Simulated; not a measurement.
Starting geometry of a relaxation: WHF5, start shape: octahedral, trans F/F, F/F, F/H.

```xyz
7

W      0.0000    -0.0361     0.0000
F      0.0000    -0.0361     2.1313
F      0.0000    -0.0361    -2.1313
F      2.1313    -0.0361     0.0000
F      0.0000     2.0952     0.0000
F     -2.1313    -0.0361     0.0000
H      0.0000    -1.9144     0.0000
```
Charge 0, spin multiplicity 1.

Method: B3LYP (VWN5)/def2-TZVP with def2 ECPs, restricted.

After 7 energy evaluations the energy has fallen by 475.6 kJ/mol and the intended bonds are there, in a shape that is octahedral, trans F/F, F/F, F/H. The end point (C4v): saddle of order 2, 146i, 146i cm⁻¹. The lowest imaginary mode moves mainly H7, F5. The symmetry of the start probably held the run here.
Displaced along the imaginary mode, the structure relaxes by a further 4.09 kJ/mol and now the bonds are those of the previous point, in a shape that is six-coordinate with largest angles of 170° and 168°, trans F/F, F/F, F/H (now against before: sorted bond angles differing by up to 21°). The end point (Cs): first-order saddle, 123i cm⁻¹. The lowest imaginary mode moves mainly H7, F5.
Displaced along the imaginary mode, the structure relaxes by a further 3.04 kJ/mol and now the bonds are those of the previous point, in a shape that is six-coordinate with largest angles of 167° and 167°, trans F/F, F/F, F/H (now against before: sorted bond angles differing by up to 13°). The end point (Cs): minimum.

Final distances W1–F2 1.844 Å, W1–F3 1.855 Å, W1–F4 1.855 Å, W1–F5 1.874 Å, W1–F6 1.844 Å, W1–H7 1.712 Å; angles at W1 78, 78, 83, 84, 84, 87, 87, 94, 94, 102, 107, 107, 152, 167, 167°.

Spin–orbit coupling is left out, which matters for heavy atoms. Bonds are judged by distance (1.2 times the sum of covalent radii, 1.32 for bridging hydrogen, 1.5 where pieces are held stiffly; atoms across a flat four-ring of two O, N, S or halogen bridges, and doubly bridged s-block atoms, are not joined).
